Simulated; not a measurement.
A set of 12 reactions (ligand exchange), with CCSD(T)/CBS values in kJ/mol:

```
                                                                      reaction      ΔE
                       `[OH][Al]([F])[SH]` + `BN` → `B[NH][Al]([F])[SH]` + H₂O    60.8
                   `N=[CH][Al]([F])[SH]` + `BN` → `B[NH][Al]([F])[SH]` + `C=N`   -72.1
                                              `CB(O)S` + HBr → `CB(S)Br` + H₂O    35.9
                         `[BH2][SnH2][CH3]` + `N=CO` → `BN=CO` + `[CH3][SnH3]`  -115.8
           `C[N]=[Mo](=[O])([OH])[F]` + HCl → `C[N]=[Mo](=[O])([F])[Cl]` + H₂O   -43.9
                        `[CH3][GeH2][CH2]Br` + H₂S → `[CH3][GeH2][SH]` + `CBr`   -59.5
                          `CC[O][AlH2]` + `CB(N)F` → `CB(F)[NH][AlH2]` + `CCO`    43.8
                                        `F[SiH2]SS` + HCl → `SS[SiH2]Cl` + H–F    33.9
              `S=C[SiH2][SnH3]` + `N[SiH3]` → `[SiH3][NH][SnH3]` + `[SiH3]C=S`    25.7
              `[SiH3][SiH]1C[Se]1` + `C=CCS` → `C=CCS[SiH3]` + `C1[SiH2][Se]1`   -51.0
                                               `CB(N)N` + PH₃ → `CB(N)P` + NH₃    71.5
`F[Si@H](Cl)[Si@@H](F)Cl` + `[SH][GeH3]` → `F[SiH](Cl)[S][GeH3]` + `F[SiH2]Cl`   -94.7
```

Calculated with an electronic-structure code (gas phase, PBE0-D4/def2-TZVP geometries, no zero-point term in ΔE). CCSD(T)/CBS adds triple-zeta CCSD(T) − MP2 to the extrapolated MP2 energy (def2 sets, frozen cores). This one scheme is used for every species. Functionals use def2-TZVPP. B3LYP here is the variant with VWN-RPA as its local correlation; programs differ in this. def2 core potentials past Kr. For Br, Ge, Mo, Se, Sn outer-core shells are correlated without core-valence functions, which leaves a few kJ/mol of doubt a bond. Scalar relativity is left out up to krypton. One conformer a species, not always the lowest. Close contacts that the SMILES don't draw, and that count in the energies: H···Al 2.02 Å in `B[NH][Al]([F])[SH]`; Al···F 2.01 Å in `CB(F)[NH][AlH2]`.

**Question.** Give the mean, mean absolute and largest difference (level minus CCSD(T)/CBS, kJ/mol) for: PBE-D4, r2SCAN-D4, PBE0-D4, ωB97X-V, ωB97M-V, B2PLYP, r2SCAN, PBE0, B3LYP, MP2/def2-TZVPP, CCSD/def2-TZVPP, MP2/def2-QZVPP, HF/CBS(def2), MP2/CBS(def2). (An estimate is asked.)

**Answer.** The calculation gave: 
| level | mean | mean absolute | largest |
| --- | --- | --- | --- |
| PBE-D4 | 2.9 | 9.1 | -20.3 |
| r2SCAN-D4 | 1.4 | 6.1 | -19.1 |
| PBE0-D4 | 1.7 | 6.6 | 16.1 |
| ωB97X-V | 3.6 | 5.6 | 13.2 |
| ωB97M-V | 2.1 | 5.4 | -11.6 |
| B2PLYP | 3.9 | 7.5 | -14.6 |
| r2SCAN | 1.7 | 6.5 | -19.2 |
| PBE0 | 3.2 | 7.4 | 15.8 |
| B3LYP | 7.3 | 12.5 | -20.4 |
| MP2/def2-TZVPP | -2.3 | 3.8 | -11.0 |
| CCSD/def2-TZVPP | 3.7 | 4.3 | 8.7 |
| MP2/def2-QZVPP | -3.7 | 4.5 | -15.0 |
| HF/CBS(def2) | 6.7 | 12.4 | 25.3 |
| MP2/CBS(def2) | -4.6 | 5.0 | -17.1 |

The largest T1 diagnostic in the set is 0.022, for `C[N]=[Mo](=[O])([OH])[F]` (customary mark 0.02).

CCSD(T)/CBS is a level of theory with its own doubt, and the functionals carry their triple-zeta basis error, so these figures describe this set and don't rank the functionals.

Wall times of runs on species here (2 to 13 atoms): PBE-D4/def2-TZVPP single point (43 runs), 0.2 to 4.6 s each on 2 to 8 threads; r2SCAN-D4/def2-TZVPP single point (43 runs), 0.45 to 8.5 s each on 2 to 8 threads; wB97X-V/def2-TZVPP single point (43 runs), 0.4 to 15 s each on 2 to 8 threads; CCSD(T)/def2-QZVPP single point (14 runs), 0.75 s to 9.2 min each on 2 to 4 threads, plus one NVIDIA H100 GPU for 3 of the runs; PBE0-D4/def2-TZVP relaxation (43 runs), 0.6 s to 1.9 min each on 2 to 8 threads, plus one NVIDIA H100 GPU for 2 of the runs; PBE0-D4/def2-TZVP vibrational analysis (39 runs), 0.8 s to 3.4 min each on 2 to 8 threads, plus one NVIDIA H100 GPU for one of the runs. They ran on various AMD EPYC, Arm Neoverse and Intel Xeon processors (where recorded). Some hosts and some GPUs were shared with other jobs. The program was a development build.
